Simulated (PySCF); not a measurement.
Compound: C6H5S (charge -1).
Atom-mapped SMILES: `[S-:1][c:2]1[cH:3][cH:4][cH:5][cH:6][cH:7]1` (hydrogens: H8 on C3; H9 on C4; H10 on C5; H11 on C6; H12 on C7)

Structure used (GFN2-xTB, normal-mode sample at 1000 K), in Å, numbered top down from 1:
```
atom  x, y, z in Å
S1     3.0776   -0.2027    0.0706
C2     1.3165    0.0136    0.0805
C3     0.6584   -1.1920   -0.1583
C4    -0.7303   -1.1710    0.0032
C5    -1.4519    0.0709   -0.0127
C6    -0.8047    1.2743   -0.1399
C7     0.6641    1.2044    0.1560
H8     1.3677   -2.0402   -0.0723
H9    -1.3261   -2.1331    0.4455
H10   -2.5453    0.1055   -0.0121
H11   -1.4845    2.0851    0.1013
H12    1.2875    2.1083    0.1102
```

Method: TDDFT wB97X-D/def2-SVPD, vertical, gas phase, core orbitals frozen in the response (PySCF). This is a thermally displaced structure (GFN2-xTB, normal-mode sample at 1000 K), isolated ion.

Transition dipole moments from the ground state, in atomic units and in the frame of the coordinates above (overall signs are arbitrary), for the states with f of 0.002 or more among the lowest 5:

| state | E (hartree) | μx | μy | μz |
| --- | --- | --- | --- | --- |
| S1 | 0.1113 | -0.068 | -0.306 | -0.015 |
| S3 | 0.1465 | 0.711 | -0.061 | -0.047 |
| S4 | 0.1505 | 1.345 | -0.162 | -0.021 |
| S5 | 0.1640 | 0.196 | 0.031 | -0.232 |

Work out the oscillator strengths.

f = (2/3) ΔE |μ|² with ΔE in hartree (27.2114 eV).

| state | \|μ\|² (au) | \|μ\| (D) | f |
| --- | --- | --- | --- |
| S1 | 0.099 | 0.80 | 0.007 |
| S3 | 0.512 | 1.82 | 0.050 |
| S4 | 1.835 | 3.44 | 0.184 |
| S5 | 0.093 | 0.78 | 0.010 |

Which bond between heavy atoms lies closest to the direction of the S4 transition dipole?

S1–C2, at 1° from it; next C3–C4 at 8°.

What angle do the transition dipoles of S3 and S5 make?

|cos θ| = |μa·μb| / (|μa| |μb|) = 0.68, so θ ≈ 47° (taken between 0 and 90°, since the signs are arbitrary).

What peak molar absorption coefficient would the strongest computed level give as a lone Gaussian band 0.5 eV wide at half height?

ε(max) = 2.175×10⁸ f / FWHM, with the width in cm⁻¹. S4: 2.175×10⁸ × 0.1841 / 4033 ≈ 9900 L mol⁻¹ cm⁻¹.

No detachment energy is given for this anion; states above it aren't bound, and a finite basis only mimics them.

Timing: the TDDFT wB97X-D/def2-SVPD run behind this (12 atoms in its input) took 29 s (wall time) on one thread (processor not recorded).
